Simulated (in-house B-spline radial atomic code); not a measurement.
Settings and results of a run for Np75+. All numbers are computed (scalar-relativistic (X2C) Hartree-Fock with fractional occupations, spin-polarised, spherical fractional occupations; Fermi nucleus of rms radius 5.74355 fm) with an all-electron radial atomic-structure program (B-spline basis), not measured.

Command:
```bash
python run_scf.py task.json out
```
Settings (nuclear radius in fm, mass in u):
```
Z                93
configuration    [Ne] 3s2 3p6
hamiltonian      x2c
method           hf,
spin_polarised   True
nucleus          fermi
rms_radius       5.74355
atomic_mass      237.04817
speed_of_light   137.035999084
```

Output (hartree, bohr):
```
 radial grid: 52 intervals, B-splines of order 8, outer radius 0.9115 bohr

 iter        energy (Eh)    residual
    1      -21787.860311    1.65e+01
    2      -21851.275270    4.62e-01
    3      -21851.347768    2.22e-01
    4      -21851.364516    1.07e-01
    5      -21851.369545    4.17e-03
    6      -21851.369553    1.03e-05
    7      -21851.369553    5.16e-08

 total energy                    -21851.36955
 kinetic                           28264.8267
 electron-nucleus                 -51905.0130
 Hartree                            2039.0935
 exact exchange                     -250.2769

 orbital      occ     eigenvalue          <r>       <r^2>       <1/r>       r_max
 1s up      1.000     -4629.4625    0.0124813 0.000225629      144.92    0.006889
 1s down    1.000     -4629.4625    0.0124813 0.000225629      144.92    0.006889
 2s up      1.000     -1064.4894    0.0548504   0.0036332     35.0575     0.04707
 2s down    1.000     -1064.4894    0.0548504   0.0036332     35.0575     0.04707
 2p up      3.000      -927.9485    0.0512183  0.00322401     25.3637     0.03959
 2p down    3.000      -927.9485    0.0512183  0.00322401     25.3637     0.03959
 3s up      1.000      -418.3851      0.13679    0.021513     13.1446        0.13
 3s down    1.000      -418.3851      0.13679    0.021513     13.1446        0.13
 3p up      3.000      -378.3646     0.138261   0.0222227     10.4994      0.1307
 3p down    3.000      -378.3646     0.138261   0.0222227     10.4994      0.1307
```

Run time, properties included: 0.17 s on 1 thread of Intel(R) Xeon(R) Platinum 8375C CPU @ 2.90GHz (shared host).

One-electron X2C: radii and densities carry no picture-change correction, so inner-shell <1/r> comes out high (for 1s by about 2 % at Z = 33, 5 % at 54, 10 % at 75, 30 % at 118) and <r> low.
